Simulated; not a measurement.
Results of a calculation; reference values are marked as such.
These are the eigenvalues of the occupied orbitals of an atom or ion with whole-number occupations (hartree). Code: a radial shooting solver on a logarithmic mesh with Libxc functionals. Model: scalar-relativistic Kohn-Sham, PW91, spin-unpolarised, spherical densities, finite nucleus; Fermi nuclear charge, rms radius of each element as measured or else 0.836 A^(1/3) + 0.57 fm.

| orbital | eigenvalue |
|---|---|
| 1s | -5108.278 |
| 2s | -983.2892 |
| 2p | -794.2267 |
| 3s | -254.1399 |
| 3p | -202.5273 |
| 3d | -162.6481 |
| 4s | -67.57970 |
| 4p | -50.76849 |
| 4d | -35.58018 |
| 4f | -20.12119 |
| 5s | -15.62613 |
| 5p | -10.25180 |
| 5d | -5.08211 |
| 6s | -2.38013 |
| 6p | -1.15293 |
| 5f | -0.41661 |
| 7s | -0.34789 |

Which element is it, and in what charge state? The configuration may be excited.

Answer. Z = 99, einsteinium, charge +1: Es+ in [Rn] 5f11 7s1. The list shows which subshells hold electrons but not how many an open one holds; the 1s level, -5108.3 hartree, gives Z - s = 101.1 by -(Z - s)^2/2, which with screening and relativity narrows Z to a few neighbours, and the depths of the outer levels then fix element, charge and occupations together.

The calculation behind this took 0.19 s on one thread of Arm Neoverse V2. The host was shared with other jobs.
